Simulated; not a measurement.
Values are calculated unless marked as measured or tabulated.
Bk3+, 94 electrons, occupied as [Rn] 5f6.5 7p1.5 (fractional occupations, a model configuration).

Level of theory: Dirac Kohn-Sham, PBE, spin-unpolarised, spherical densities, point nucleus; open shells are shared between the two j in proportion to 2j + 1 (a radial shooting solver on a logarithmic mesh with Libxc functionals).

Energy parts (eV):
| part | energy |
|---|---|
| total | -876928.28 |
| kinetic | 1112238.25 |
| electron-nucleus | -2295277.78 |
| Hartree | 320465.95 |
| exchange-correlation | -14354.70 |

Orbitals (lengths in bohr, moments of r in powers of bohr):
orbital,occ.,eigenvalue (eV),<1/r>,small-component weight
1s1/2,2,-132052.5,136.2,1.45e-01
2s1/2,2,-25202.92,34.81,3.45e-02
2p1/2,2,-24332.18,34.64,3.46e-02
2p3/2,4,-19329.80,24.24,2.86e-02
3s1/2,2,-6500.088,12.56,1.19e-02
3p1/2,2,-6106.575,12.44,1.19e-02
3p3/2,4,-4937.749,9.677,1.01e-02
3d3/2,4,-4332.592,9.581,9.99e-03
3d5/2,6,-4103.308,9.058,9.56e-03
4s1/2,2,-1738.021,5.386,4.42e-03
4p1/2,2,-1558.419,5.265,4.31e-03
4p3/2,4,-1245.541,4.319,3.62e-03
4d3/2,4,-965.3125,4.144,3.41e-03
4d5/2,6,-908.9714,3.960,3.25e-03
4f5/2,6,-539.9624,3.713,2.91e-03
4f7/2,8,-524.6294,3.644,2.84e-03
5s1/2,2,-427.2625,2.428,1.50e-03
5p1/2,2,-354.8416,2.313,1.40e-03
5p3/2,4,-275.8690,1.957,1.15e-03
5d3/2,4,-170.5082,1.741,9.42e-04
5d5/2,6,-158.6573,1.670,8.88e-04
6s1/2,2,-92.6175,1.045,3.88e-04
6p1/2,2,-70.2326,0.9407,3.22e-04
6p3/2,4,-55.9357,0.7972,2.46e-04
5f5/2,2.78571,-44.1497,1.205,4.94e-04
5f7/2,3.71429,-42.4191,1.178,4.75e-04
7p1/2,0.5,-22.0507,0.3847,6.58e-05
7p3/2,1,-19.4894,0.3430,5.51e-05

The highest occupied level is 7p3/2 at -19.489 eV. The density falls to 0.001 e/bohr^3 at r = 4.68 bohr. Summed over all electrons, <r^2> = 65.41 bohr^2, which gives a Langevin (diamagnetic) susceptibility term of -51.8 x 10^-6 cm^3/mol.

The calculation behind this took 0.24 s on one thread (processor not recorded).
